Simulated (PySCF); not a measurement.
This PySCF input asks for the NMR shieldings of `[C@@H]1(C#C)C[SiH2]O[Si@@H]1Br`, C4H7BrOSi2; the geometry comes from GFN2-xTB.

```python
import basis_set_exchange as bse
import numpy as np
from pyscf import gto, dft
from pyscf.prop import nmr

atoms = """
C     2.759628   -1.369599   -0.271626
C     1.698693   -0.922478    0.056892
C     0.419283   -0.338009    0.375785
C    -0.719203   -0.952612   -0.471078
Si   -2.130342    0.329123   -0.579406
O    -1.245189    1.687312   -0.273193
Si    0.327470    1.556087    0.102007
Br    1.499520    2.189341   -1.646296
H     3.687764   -1.776678   -0.539659
H     0.211642   -0.524795    1.436823
H    -0.333152   -1.151958   -1.475654
H    -1.016321   -1.918330   -0.060879
H    -3.089570    0.255314    0.515089
H    -2.675110    0.511688   -1.914215
H     0.600474    2.433583    1.217841
"""
names = dict.fromkeys(["C", "Si", "O", "Br", "H"], "pcSseg-1")
basis = {el: gto.basis.parse(bse.get_basis(n, elements=[el], fmt="nwchem")) for el, n in names.items()}
mol = gto.M(atom=atoms, basis=basis, charge=0, verbose=0)
mf = dft.RKS(mol, xc="PBE0")
mf.grids.level = 2
mf.grids.alignment = dft.numint.BLKSIZE   # the property module wants whole blocks of grid points
mf.conv_tol = 1e-9
mf.kernel()

calc = nmr.RKS(mf)   # GIAO
C = mf.mo_coeff
Co = C[:, mf.mo_occ > 0]
resp = mf.gen_response(singlet=True, hermi=2)
def vind(x):   # induced exchange potential for any number of trial vectors
    d = np.einsum("pi,xij,qj->xpq", C, 2 * x.reshape(-1, C.shape[1], Co.shape[1]), Co, optimize=True)
    return np.einsum("xpq,pi,qj->xij", resp(d - d.transpose(0, 2, 1)), C, Co, optimize=True).ravel()
mo1, _ = nmr.rhf.solve_mo1(calc, with_cphf=vind)
sigma = calc.kernel(mo1)
for i, s in enumerate(sigma):   # ppm
    w = np.linalg.eigvalsh((s + s.T) / 2)
    print("%2d %-2s iso %8.1f  s11 %8.1f  s22 %8.1f  s33 %8.1f" % (i, mol.atom_pure_symbol(i), w.mean(), *w))
```

Problem. What does it print?

Solution. 
```
 0 C  iso    110.4  s11     39.7  s22     42.3  s33    249.2
 1 C  iso     98.5  s11     -2.0  s22      2.7  s33    294.6
 2 C  iso    167.5  s11    155.8  s22    167.2  s33    179.5
 3 C  iso    168.2  s11    143.3  s22    168.7  s33    192.5
 4 Si iso    351.9  s11    301.6  s22    349.6  s33    404.6
 5 O  iso    256.0  s11    173.4  s22    291.4  s33    303.1
 6 Si iso    333.4  s11    303.4  s22    332.4  s33    364.3
 7 Br iso   2563.1  s11   2240.6  s22   2602.1  s33   2846.7
 8 H  iso     30.1  s11     24.4  s22     25.2  s33     40.8
 9 H  iso     29.5  s11     24.6  s22     27.6  s33     36.4
10 H  iso     30.2  s11     26.6  s22     28.7  s33     35.3
11 H  iso     30.1  s11     25.3  s22     27.5  s33     37.4
12 H  iso     26.7  s11     22.7  s22     24.1  s33     33.3
13 H  iso     26.4  s11     22.9  s22     24.1  s33     32.4
14 H  iso     26.0  s11     21.5  s22     23.6  s33     33.0
```

These numbers come from an equivalent density-fitted implementation of the same equations, which agrees with the script to about 0.01 ppm for H and up to a few tenths of a ppm for heavy atoms, so last digits may differ.

Relativistic effects, spin–orbit coupling among them, are left out; they matter for Br and for the light atoms bonded to it.

Size and cost of the density-fitted run: 209 basis functions, 70 s wall time on 1 thread of an Arm Neoverse N1, shared host; peak memory 1 GiB.
